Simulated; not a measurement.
Start from `CC[SiH]([SiH3])Cl` and change one atom or group to get `C=N[SiH]([SiH3])Cl`.

PBE0-D4/def2-TZVP geometries, multiplicity 1. Each molecule was computed in one conformer, which needn't be the lowest.

```csv
property,`CC[SiH]([SiH3])Cl`
size of the dipole moment (B3LYP/def2-TZVPP) / D,1.81
HOMO–LUMO gap (PBE0/def2-TZVPP) / eV,7.69
HOMO energy (ωB97M-V/def2-TZVPP) / eV,-9.93
HOMO–LUMO gap (PBE/def2-TZVPP) / eV,5.66
HOMO energy (PBE0/def2-TZVPP) / eV,-7.88
LUMO energy (PBE0/def2-TZVPP) / eV,-0.19
```

**Question.** What does the change do to each property? (Best estimate.)

**Answer.** The program gave:
| property | `C=N[SiH]([SiH3])Cl` | shift |
| --- | --- | --- |
| size of the dipole moment (B3LYP/def2-TZVPP) / D | 1.08 | -0.73 |
| HOMO–LUMO gap (PBE0/def2-TZVPP) / eV | 6.24 | -1.45 |
| HOMO energy (ωB97M-V/def2-TZVPP) / eV | -9.86 | 0.07 |
| HOMO–LUMO gap (PBE/def2-TZVPP) / eV | 3.77 | -1.89 |
| HOMO energy (PBE0/def2-TZVPP) / eV | -7.55 | 0.33 |
| LUMO energy (PBE0/def2-TZVPP) / eV | -1.31 | -1.12 |

With PBE0 the HOMO rises by 0.33 eV and the LUMO falls by 1.12 eV, so the gap narrows by about 1.45 eV. PBE moves the HOMO by 0.56 eV and ωB97M-V by 0.07 eV. Dipoles are sizes alone; their direction can turn.

B3LYP here is the variant with VWN-RPA as its local correlation; programs differ in this.

Positive LUMOs are unbound, so they and the gaps depend on the basis.

Wall-clock times of runs on species here (11 to 14 atoms): PBE0-D4/def2-TZVPP single point (2 runs), 3.9 to 4.2 s each on 2 to 4 threads, plus one NVIDIA H100 GPU for one of the runs; PBE0-D4/def2-TZVP relaxation (2 runs), 18 to 38 s each on 2 to 4 threads, plus one NVIDIA H100 GPU for one of the runs. They ran on AMD EPYC 7R13 or Arm Neoverse V1. The hosts and some GPUs were shared, and the program was a development build.
